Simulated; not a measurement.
Values are calculated unless marked as measured or tabulated.
Exchange energies: the exact (Fock) value of the Kohn-Sham orbitals and density-functional approximations, as 100 (|E| - |E exact|)/|E exact|, negative where the magnitude is too small. Species: H 1s1; C2+ [He] 2s2; Cd [Kr] 4d10 5s2. Level of theory: non-relativistic Kohn-Sham, LDA (Slater exchange, Perdew-Wang correlation), spin-polarised, spherical densities, point nucleus (a radial shooting solver on a logarithmic mesh with Libxc functionals). Every spin shell is full or empty, so the densities are truly spherical. Functionals are evaluated on that one density, not self-consistently.

[
 {"functional": "exact (hartree)", "H": "-0.298390", "C2+": "-4.27983", "Cd": "-148.688"},
 {"functional": "LDA", "H": "-14.06", "C2+": "-12.82", "Cd": "-4.88"},
 {"functional": "PBEsol", "H": "-6.06", "C2+": "-5.26", "Cd": "-2.25"},
 {"functional": "revPBE", "H": "-0.26", "C2+": "+0.28", "Cd": "-0.23"},
 {"functional": "PW91", "H": "-1.42", "C2+": "-0.61", "Cd": "+0.05"},
 {"functional": "PW86", "H": "+0.07", "C2+": "+0.75", "Cd": "-0.12"},
 {"functional": "OPTX", "H": "-0.34", "C2+": "-0.01", "Cd": "+1.23"},
 {"functional": "AM05", "H": "-10.84", "C2+": "-10.11", "Cd": "-4.54"},
 {"functional": "B86b", "H": "-0.77", "C2+": "-0.08", "Cd": "+0.05"},
 {"functional": "EV93", "H": "+4.17", "C2+": "+4.63", "Cd": "-0.23"},
 {"functional": "APBE", "H": "-0.16", "C2+": "+0.63", "Cd": "+0.37"},
 {"functional": "TPSS", "H": "+0.18", "C2+": "+0.51", "Cd": "-0.23"},
 {"functional": "r2SCAN", "H": "+0.19", "C2+": "-0.38", "Cd": "-0.06"},
 {"functional": "TASK", "H": "+0.19", "C2+": "-2.74", "Cd": "-2.24"},
 {"functional": "MVS", "H": "+0.21", "C2+": "-0.55", "Cd": "+0.09"}
]

Time and hardware: 3 timed runs behind this took 0.1 to 0.32 s of wall time each, on one thread (processor not recorded).
